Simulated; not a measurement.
Geometry optimisation, RKS B3LYP/def2-SVP.

input.yaml

```yaml
crystal:
  periodic: [false, false, false]
  atoms:
    - { symbol: Si, position_ang: [-0.622579, 1.665903, -0.171203] }
    - { symbol: O, position_ang: [-0.482669, -1.117189, 1.108645] }
    - { symbol: C, position_ang: [0.307286, -2.204444, 0.682831] }
    - { symbol: "N", position_ang: [-1.819827, 0.86392, -0.900198] }
    - { symbol: H, position_ang: [-1.135312, -0.916626, 0.416518] }
    - { symbol: H, position_ang: [-0.740722, 2.703279, 0.902478] }
    - { symbol: C, position_ang: [1.142035, 1.403972, -0.706121] }
    - { symbol: H, position_ang: [1.141194, -2.322248, 1.397388] }
    - { symbol: H, position_ang: [-0.259064, -3.160519, 0.670505] }
    - { symbol: H, position_ang: [0.742037, -2.051727, -0.327471] }
    - { symbol: H, position_ang: [-2.784588, 1.078284, -0.64307] }
    - { symbol: H, position_ang: [1.742891, 1.044138, 0.144119] }
    - { symbol: H, position_ang: [1.586289, 2.350025, -1.056974] }
    - { symbol: H, position_ang: [1.18303, 0.663133, -1.517347] }
basis:
  gaussian: { orbitals: def2-SVP }
hamiltonian:
  xc: b3lyp
relax:
  f_tol: 0.03
  max_steps: 50
output:
  orbitals: {}
```

Command:

```bash
$ dft run input.yaml --threads 4 --pin off --max-ram 5120MiB --backend cpu --events-out ev --progress --plain --runs-dir out
```

Where does it end, and by what steps?

The forces met the threshold. After 48 steps the energy has fallen by 2.862 eV; H5 moved furthest, 2.07 Å. Parted: O2–H5. Joined: Si1–O2, N4–H5.

| step | energy less start (eV) | largest force component (eV/Å) | accepted |
| --- | --- | --- | --- |
| 0 | 0.0000 | 0.093 | yes |
| 2 | -0.0384 | 0.241 | yes |
| 4 | -0.0743 | 0.382 | yes |
| 6 | -0.1614 | 0.334 | yes |
| 8 | 0.1469 | 2.106 | no |
| 10 | -0.1891 | 0.367 | no |
| 12 | -0.1996 | 0.057 | yes |
| 14 | -0.2022 | 0.113 | yes |
| 16 | -0.2831 | 0.870 | yes |
| 18 | -1.6006 | 2.205 | yes |
| 20 | -2.3955 | 2.144 | yes |
| 22 | -2.6490 | 1.176 | yes |
| 24 | -2.7225 | 0.152 | yes |
| 26 | -2.7648 | 0.475 | yes |
| 28 | -2.8195 | 0.237 | yes |
| 30 | -2.8365 | 0.297 | no |
| 32 | -2.8490 | 0.102 | yes |
| 34 | -2.8541 | 0.136 | yes |
| 36 | -2.8551 | 0.084 | yes |
| 38 | -2.8555 | 0.035 | yes |
| 40 | -2.8389 | 1.158 | no |
| 42 | -2.8569 | 0.143 | yes |
| 44 | -2.8545 | 0.246 | no |
| 46 | -2.8613 | 0.031 | yes |
| 48 | -2.8620 | 0.014 | yes |

```xyz
14
Properties=species:S:1:pos:R:3
Si -0.367 0.726 0.439
O 0.027 -0.687 1.256
C 0.329 -1.922 0.661
N -1.684 0.558 -0.670
H -2.618 0.306 -0.363
H -0.761 1.635 1.544
C 1.108 1.371 -0.530
H 1.345 -1.936 0.219
H 0.288 -2.713 1.428
H -0.390 -2.188 -0.139
H -1.540 0.328 -1.647
H 1.991 1.463 0.123
H 0.894 2.363 -0.960
H 1.379 0.696 -1.360
```

Whether the end is a true minimum wasn't checked by a vibrational analysis.

Time of the run: 2.6 min on 4 threads of Arm Neoverse N1, with other jobs on the host, peak memory 0.28 GiB.
